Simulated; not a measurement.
Reaction (ligand exchange at the Si–N bond): `C/C=N\[SiH2]C` + `[SiH3]S` → `C[SiH2]S[SiH3]` + `CC=N`

Computed with an electronic-structure code on PBE0-D4/def2-TZVP structures; ΔE is electronic, products minus reactants. CCSD(T)/CBS is the MP2 limit (def2-TZVPP, def2-QZVPP) plus CCSD(T) − MP2 in def2-TZVPP, frozen cores. Functionals use def2-TZVPP. B3LYP here is the variant with VWN-RPA as its local correlation; programs differ in this. HSE06 is defined as in plane-wave codes. Each species was taken in one conformer, which may not be the lowest.

```csv
level,ΔE (kJ/mol),difference from CCSD(T)/CBS
LDA (SPW92),-28.6,5.4
PBE-D4,-35.7,-1.7
revPBE-D4,-35.8,-1.8
BLYP-D4,-26.3,7.7
r2SCAN-D4,-32.6,1.4
B97M-V,-30.6,3.4
PBE0-D4,-36.5,-2.5
B3LYP-D4,-27.4,6.6
r2SCANh-D4,-33.0,1.0
r2SCAN0-D4,-33.5,0.5
HSE06-D4,-36.5,-2.5
BHLYP-D4,-28.4,5.6
CAM-B3LYP-D4,-24.5,9.5
ωB97X-V,-31.9,2.1
ωB97M-V,-31.6,2.4
B2PLYP,-27.6,6.4
revPBE,-35.5,-1.5
BLYP,-23.4,10.6
r2SCAN,-32.5,1.5
PBE0,-35.1,-1.1
B3LYP,-24.6,9.4
r2SCAN0,-33.3,0.7
BHLYP,-24.3,9.7
CAM-B3LYP,-22.9,11.1
LC-ωPBE,-33.8,0.2
HF/def2-SVP,-26.5,7.5
MP2/def2-SVP,-33.8,0.2
CCSD/def2-SVP,-32.9,1.1
CCSD(T)/def2-SVP,-33.2,0.8
HF/def2-TZVPP,-23.6,10.4
MP2/def2-TZVPP,-34.0,0.0
SCS-MP2/def2-TZVPP,-30.9,3.1
CCSD/def2-TZVPP,-30.6,3.4
CCSD(T)/def2-TZVPP,-32.2,1.8
HF/def2-QZVPP,-22.8,11.2
MP2/def2-QZVPP,-34.8,-0.8
SCS-MP2/def2-QZVPP,-31.7,2.3
HF/CBS(def2),-22.7,11.3
MP2/CBS(def2),-35.8,-1.8
CCSD/CBS(def2),-32.5,1.5
CCSD(T)/CBS,-34.0,0
```

Largest T1 diagnostic among the species: 0.012.

Leaving LDA and LC-ωPBE aside and taking each functional with its dispersion term where it has one, the values spread over 12.0 kJ/mol, from HSE06-D4 to CAM-B3LYP-D4. LDA lies +5.6 kJ/mol from PBE without D4. In def2-TZVPP, CCSD(T) changes the Hartree–Fock value by −8.6 kJ/mol (the triples alone add −1.6 kJ/mol) and MP2 changes it by −10.4 kJ/mol.

CCSD(T)/CBS has its own doubt, a few kJ/mol and more with outer-core shells, so smaller differences from it don't rank the levels.

Wall times of runs on species here (6 to 14 atoms): BLYP-D4/def2-TZVPP single point (4 runs), 0.8 to 2.6 s each; CAM-B3LYP-D4/def2-TZVPP single point (4 runs), 1.3 to 4.4 s each; B3LYP-D4/def2-TZVPP single point (4 runs), 1.3 to 6.5 s each; r2SCAN0-D4/def2-TZVPP single point (4 runs), 1.8 to 6 s each; wB97M-V/def2-TZVPP single point (4 runs), 3.6 to 15 s each; PBE0-D4/def2-TZVP vibrational analysis (4 runs), 28 s to 3.8 min each. They ran on 2 to 4 threads of AMD EPYC 9R45 or Arm Neoverse V1 (where recorded). Some hosts were shared, and the program was a development build.
